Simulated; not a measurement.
# A relaxation, step by step

CH8AlNO, closed shell, PBE0-D4/def2-TZVP. Settings:

```yaml
hamiltonian: {xc: pbe0, dispersion: d4}
relax: {f_tol: 0.005, max_steps: 200}
```

Start, a step off a saddle point along its unstable mode:

Al1  (-0.259, -0.088, 0.256)
H2  (1.225, -1.314, 0.559)
C3  (-0.457, -0.006, -1.689)
O4  (-1.470, -0.637, 1.326)
H5  (1.388, -0.709, 0.806)
N6  (0.931, 0.981, 1.115)
H7  (0.496, 0.183, -2.192)
H8  (-1.108, 0.850, -1.917)
H9  (-0.912, -0.879, -2.161)
H10  (-2.236, -1.166, 1.114)
H11  (1.532, 1.655, 0.674)
H12  (0.870, 1.130, 2.108)
(Å)

```tsv
step	energy less the last (meV)	largest force component (eV/Å)
1	780.0	4.959
2	289.0	0.658
3	125.0	0.899
4	40.1	0.454
5	8.7	0.157
6	3.0	0.090
7	1.6	0.062
8	1.2	0.039
9	1.0	0.023
10	0.8	0.024
11	0.6	0.026
12	0.4	0.019
13	0.3	0.022
14	0.2	0.031
15 (rejected trial)	0.2	0.039
16	0.1	0.015
17	0.0	0.007
18	0.0	0.010
19	0.0	0.004
20	0.0	0.003
21	0.0	0.003
```

Step 5, positions (Å) and forces (eV/Å):

```json
{"atom": "Al1", "x": "-0.368", "y": "0.212", "z": "0.309", "Fx": "-0.111", "Fy": "-0.142", "Fz": "-0.013"}
{"atom": "H2", "x": "1.221", "y": "-1.923", "z": "0.395", "Fx": "-0.007", "Fy": "-0.052", "Fz": "-0.018"}
{"atom": "C3", "x": "-0.454", "y": "0.083", "z": "-1.633", "Fx": "-0.069", "Fy": "0.022", "Fz": "-0.063"}
{"atom": "O4", "x": "-1.436", "y": "-0.609", "z": "1.356", "Fx": "0.031", "Fy": "0.052", "Fz": "-0.025"}
{"atom": "H5", "x": "1.583", "y": "-1.332", "z": "0.681", "Fx": "0.021", "Fy": "0.004", "Fz": "0.003"}
{"atom": "N6", "x": "0.788", "y": "1.267", "z": "1.126", "Fx": "0.071", "Fy": "0.157", "Fz": "0.104"}
{"atom": "H7", "x": "0.529", "y": "0.221", "z": "-2.094", "Fx": "-0.017", "Fy": "0.011", "Fz": "0.023"}
{"atom": "H8", "x": "-1.116", "y": "0.853", "z": "-2.050", "Fx": "0.060", "Fy": "-0.075", "Fz": "0.029"}
{"atom": "H9", "x": "-0.841", "y": "-0.886", "z": "-1.968", "Fx": "0.018", "Fy": "0.060", "Fz": "0.035"}
{"atom": "H10", "x": "-2.143", "y": "-1.187", "z": "1.079", "Fx": "0.050", "Fy": "0.033", "Fz": "-0.029"}
{"atom": "H11", "x": "1.432", "y": "1.897", "z": "0.675", "Fx": "-0.062", "Fy": "-0.071", "Fz": "0.030"}
{"atom": "H12", "x": "0.805", "y": "1.403", "z": "2.125", "Fx": "0.013", "Fy": "0.001", "Fz": "-0.077"}
```

Last step (21):

Al1  (-0.391, 0.264, 0.325)
H2  (1.240, -2.082, 0.330)
C3  (-0.447, 0.097, -1.614)
O4  (-1.488, -0.521, 1.364)
H5  (1.618, -1.514, 0.640)
N6  (0.770, 1.319, 1.138)
H7  (0.475, 0.457, -2.078)
H8  (-1.273, 0.675, -2.041)
H9  (-0.590, -0.942, -1.927)
H10  (-2.174, -1.110, 1.057)
H11  (1.458, 1.887, 0.673)
H12  (0.803, 1.470, 2.133)
(Å)

The run took about 21 s on 4 CPU threads of an AMD EPYC 9R45 (shared host).
